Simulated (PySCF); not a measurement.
The multiplicity was assumed; other spin states weren't computed. def2 core potentials replace the inner electrons of In. The geometry has D3d symmetry (within 0.05 Å) and had no frequency check at the DFT level, so a distortion to lower symmetry isn't ruled out.

Delta-SCF ions had no search for a lower state. Excitations are Tamm–Dancoff values on a coarser integration grid. The basis has no diffuse functions, so Rydberg states are missing or too high.

Z-matrix (Å, degrees):
```
In
P 1 2.5273
In 2 2.5273 1 92.58
P 3 2.5272 2 145.00 1 24.21
In 4 2.5271 3 92.60 2 -24.21
P 5 2.5273 4 145.01 3 24.20
In 4 2.6466 5 74.39 6 97.20
P 7 2.5273 4 99.65 5 -123.97
In 8 2.5273 7 92.60 4 98.37
P 9 2.5272 8 144.98 7 24.24
In 10 2.5272 9 92.61 8 -24.23
P 11 2.5273 10 144.98 9 24.22
```
Charge 0, spin multiplicity 1.

Problem. Give the vertical electron affinity (Delta-SCF), T1 excitation (TDA), HOMO, S1 excitation (TDA) and dipole moment at the level PBE0-D3(BJ)/def2-SVP (PySCF).

Solution. 
The vertical electron affinity (Delta-SCF) comes out as 3.10 eV and the T1 excitation (TDA) comes out as 0.66 eV. The HOMO is -5.95 eV and the S1 excitation (TDA) is 0.75 eV. The dipole moment is 0.00 D.
